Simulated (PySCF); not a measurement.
[Ag(C2H4)(CN)], neutral singlet in the gas phase. 

Cartesian coordinates (Å):
```xyz
9

Ag    -0.0313     0.0407     0.0520
C      0.9301    -1.6942    -1.0590
C      0.8636    -0.6406    -1.9237
H      1.8313    -1.8898    -0.4672
H      0.1473    -2.4605    -1.0332
H      0.0253    -0.5270    -2.6201
H      1.7094     0.0437    -2.0541
C     -0.8950     1.1651     1.4883
N     -1.3957     1.8167     2.3208
```
Charge 0, spin multiplicity 1.

All levels are single points at this geometry (r2SCAN-D4/def2-SVP); Pople sets use spherical d functions. Orbital energies aren't observables, and empty levels follow the basis.

```
level                                     HOMO (eV)  LUMO (eV)  gap (eV)  dipole (D)  vertical IE, Delta-SCF (eV)
----------------------------------------  ---------  ---------  --------  ----------  ---------------------------
PBE-D3(BJ)/def2-TZVP in PySCF                 -6.64      -3.29      3.35        8.80                            –
TPSSh-D3(BJ)/def2-TZVP in PySCF               -7.18      -2.76      4.42        9.16                            –
B3LYP/6-311+G** (LANL2DZ on Ag) in PySCF      -7.83      -2.67      5.15        9.51                            –
B3LYP/6-31G* (LANL2DZ on Ag) in PySCF         -7.52      -2.38      5.14        9.13                        10.02
B3LYP/LANL2DZ in PySCF                        -7.60      -2.57      5.03        9.37                            –
BP86/6-31G* (LANL2DZ on Ag) in PySCF          -6.49      -3.19      3.31        8.66                            –
M06-2X/6-31G* (LANL2DZ on Ag) in PySCF        -9.00      -1.39      7.61        9.48                            –
SVWN5/6-31G* (LANL2DZ on Ag) in PySCF         -6.60      -3.35      3.25        8.59                         9.99
HF/6-31G* (LANL2DZ on Ag) in PySCF           -10.53       1.04     11.56       10.43                            –
```
